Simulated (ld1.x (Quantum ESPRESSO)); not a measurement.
**oxygen (O): ultrasoft pseudisation with PBE, non-relativistic reference atom.**

The input file (ld1.x (Quantum ESPRESSO) 7.5):

```
&input
   title='O', zed=8., rel=0, dft='PBE', iswitch=3,
   config='[He] 2s2 2p3 3d-2',
   nld=3, rlderiv=2.35, eminld=-5.0, emaxld=5.0, deld=0.02
 /
 &inputp
   pseudotype=3, tm=.true., lloc=2,
   nlcc=.true., new_core_ps=.true.,
   which_augfun='PSQ', rmatch_augfun_nc=.true.,
   file_pseudopw='O.UPF', file_wfcaegen='ae.wfc', file_wfcncgen='nc.wfc', file_beta='beta', file_chi='chi', file_wfcusgen='us.wfc'
 /
5
2S  1  0   2.00   0.00  0.45  0.60  0.0
2S  1  0   0.00   2.30  0.45  0.60  0.0
2P  2  1   3.00   0.00  1.95  2.15  0.0
2P  2  1   0.00   1.65  1.95  2.15  0.0
3D  3  2  -2.00   0.05  1.75  1.75  0.0
 &test
   configts(1)='2s2 2p3'
 /
```

Command:

```bash
ld1.x < O.in > O.out
```

Output (shortened: banner, matrices, multipoles, cross overlaps and the repeated all-electron block are left out):

```
Program LD1 v.7.5
     --------------------------- All-electron run ----------------------------

     O

     atomic number is  8.00
     dft =PBE   lsd =0 sic =0 latt =0  beta=0.20 tr2=1.0E-14
     Exchange-correlation= PBE
                           (   1   4   3   4   0   0   0)
     mesh =1095 r(mesh) =  99.04343 a.u. xmin = -7.00 dx = 0.01250
     1 Ry =  13.60569312 eV

     n l     nl                  e(Ry)          e(Ha)          e(eV)
     1 0     1S 1( 2.00)       -39.1843       -19.5921      -533.1290
     2 0     2S 1( 2.00)        -2.9114        -1.4557       -39.6118
     2 1     2P 1( 3.00)        -1.7976        -0.8988       -24.4573

     final scf error:  3.0E-15 reached in  25 iterations

     Etot =    -148.682784 Ry,     -74.341392 Ha,   -2022.932328 eV

     Ekin =     148.315346 Ry,      74.157673 Ha,    2017.933078 eV
     Encl =    -344.872787 Ry,    -172.436394 Ha,   -4692.233310 eV
     Eh   =      63.523940 Ry,      31.761970 Ha,     864.287235 eV
     Exc  =     -15.649282 Ry,      -7.824641 Ha,    -212.919330 eV

     normalization and overlap integrals

     s(1S/1S) =  1.000000  <r> =   0.1997  <r2> =    0.0539  r(max) =   0.1298
     s(2S/2S) =  1.000000  <r> =   1.0855  <r2> =    1.4155  r(max) =   0.8569
     s(2P/2P) =  1.000000  <r> =   1.1100  <r2> =    1.5740  r(max) =   0.7851

     ------------------------ End of All-electron run ------------------------

     --------------------- Generating US pseudopotential ---------------------

      Generating local pot.: lloc=2, matching radius rcloc =   1.7500

      Computing core charge for nlcc:

       r > 0.34 : true rho core
      Core charge pseudized with two Bessel functions
      Integrated core pseudo-charge :   1.34
      Wfc-us  2S rcutus= 0.604  Estimated cut-off energy=   111.19 Ry
      Wfc-us  2S rcutus= 0.604  Estimated cut-off energy=   117.76 Ry
      Wfc-us  2P rcutus= 2.161  Estimated cut-off energy=    17.83 Ry
      Wfc-us  2P rcutus= 2.161  Estimated cut-off energy=    16.33 Ry

     Q pseudized with Bessel functions
     Expected ecutrho=     822.7369 due to l1=  0   l2=  1

     ------------------- End of pseudopotential generation -------------------

     Computing logarithmic derivative in   2.34393
     Computing logarithmic derivative in   2.34393
     Computing the partial wave expansion
     R is outside the sphere for l=    0 j= 0.00
     R is outside the sphere for l=    0 j= 0.00
     R is outside the sphere for l=    1 j= 0.00
     R is outside the sphere for l=    1 j= 0.00
       no projector for channel:   2

     ---------------------- Testing the pseudopotential ----------------------

     O

     atomic number is  8.00   valence charge is  6.00
     dft =PBE   lsd =0 sic =0 latt =0  beta=0.20 tr2=1.0E-14
     mesh =1095 r(mesh) =  99.04343 xmin = -7.00 dx = 0.01250

     n l     nl             e AE (Ry)        e PS (Ry)    De AE-PS (Ry)
     1 0     2S   1( 2.00)       -2.91142       -2.91142        0.00000
     2 1     2P   1( 3.00)       -1.79758       -1.79758        0.00000

     eps = 5.9E-24  iter =  1

     Etot =    -148.682784 Ry,     -74.341392 Ha,   -2022.932328 eV
     Etotps =   -34.674568 Ry,     -17.337284 Ha,    -471.771528 eV

     Ekin =       7.583975 Ry,       3.791988 Ha,     103.185243 eV
     Encl =     -60.062289 Ry,     -30.031144 Ha,    -817.189068 eV
     Ehrt =      20.497453 Ry,      10.248726 Ha,     278.882049 eV
     Ecxc =     -10.486992 Ry,      -5.243496 Ha,    -142.682800 eV
     (Ecc =      -4.437757 Ry,      -2.218878 Ha,     -60.378758 eV)
     Epseu=       7.793285 Ry,       3.896643 Ha,     106.033048 eV

     ---------------------- End of pseudopotential test ----------------------
```

Generation and configuration tests took about 0.59 s on one core of a shared server CPU.

Transferability test of the new file with ld1.x, input:

```
&input
   title='O', zed=8., rel=0, dft='PBE', iswitch=2,
   config='[He] 2s2 2p3 3d-2'
 /
 &test
   file_pseudo='O.UPF', nconf=8,
   configts(1)='2s2 2p3',
   configts(2)='2s2 2p4',
   configts(3)='2s2 2p2',
   configts(4)='2s2 2p1',
   configts(5)='2s2 2p3.5',
   configts(6)='2s2 2p4.3',
   configts(7)='2s1 2p5',
   configts(8)='2s1 2p4'
 /
```

```bash
ld1.x < O.test.in > O.test.out
```

Pseudopotential blocks of its output, shortened (energy terms left out):

```
     ---------------------- Testing the pseudopotential ----------------------

     n l     nl             e AE (Ry)        e PS (Ry)    De AE-PS (Ry)
     1 0     2S   1( 2.00)       -2.91142       -2.91142       -0.00000
     2 1     2P   1( 3.00)       -1.79758       -1.79758       -0.00000

     eps = 4.8E-19  iter =  1

     Etot =    -148.682784 Ry,     -74.341392 Ha,   -2022.932328 eV
     Etotps =   -34.674568 Ry,     -17.337284 Ha,    -471.771528 eV

     ---------------------- End of pseudopotential test ----------------------
```

The test run then stopped with an error in chargeps: “negative rho”.
